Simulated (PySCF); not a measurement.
Screening by computed properties: pick the candidate that meets the target.

Each SMILES stands for a single optimised conformer of the isolated species (atoms past krypton carry core potentials, spin–orbit coupling is left out); the electronic structure was computed with PySCF and density fitting.

The conformers computed, where there is a choice (atom-mapped SMILES and torsion angles):
- `[CH3:1][O:2][CH:3]([CH3:4])[CH3:5]`: C1–O2–C3–C4 -163°

The conformers of `CC(=O)O[SiH]1CC=CC1` aren't listed.

Task: Wanted: static isotropic polarisability below 50 au (B3LYP/def2-SVPD) and HOMO–LUMO gap above 6.4 eV (B3LYP/def2-SVPD), at PBE0-D3(BJ)/def2-SVP geometries. Which candidate meets both?
A. `CC(=O)O[SiH]1CC=CC1`
B. `[CH3][Zr]([CH3])([CH3])[CH3]`
C. `[SH3+]`
D. `[C]=C=C` [singlet]
E. `CC(C)OC`

Result: C. Computed values:
```
                     species  static isotropic polarisability  HOMO–LUMO gap
                      [SH3+]                          17.9 au       10.62 eV
           [C]=C=C [singlet]                          37.2 au        3.50 eV
                     CC(C)OC                          57.7 au        7.60 eV
         CC(=O)O[SiH]1CC=CC1                          99.2 au        6.67 eV
[CH3][Zr]([CH3])([CH3])[CH3]                         102.5 au        6.21 eV
```

Task: Wanted: vertical ionisation energy between 9.3 eV and 16 eV (ΔSCF B3LYP/def2-SVPD) and lowest singlet excitation above 4 eV (TDDFT B3LYP/def2-SVPD), at PBE0-D3(BJ)/def2-SVP geometries. Which candidate meets both?
A. `[SH3+]`
B. `COC(C)C`
C. `CC(=O)O[SiH]1CC=CC1`
D. `[C]=C=C` [singlet]

Result: B. Computed values:
```
            species  vertical ionisation energy  lowest singlet excitation
CC(=O)O[SiH]1CC=CC1                     9.08 eV                    5.74 eV
            COC(C)C                     9.58 eV                    6.67 eV
  [C]=C=C [singlet]                    10.50 eV                    1.84 eV
             [SH3+]                    21.33 eV                    9.56 eV
```

Time and hardware: 5 timed runs behind this (TDDFT B3LYP/def2-SVPD; inputs of 4 to 19 atoms) took 2.4 s to 13 min of wall time each (median 39 s), on one thread of various Arm Neoverse and Intel Xeon processors (where recorded). Some hosts were shared, so the times are rough.
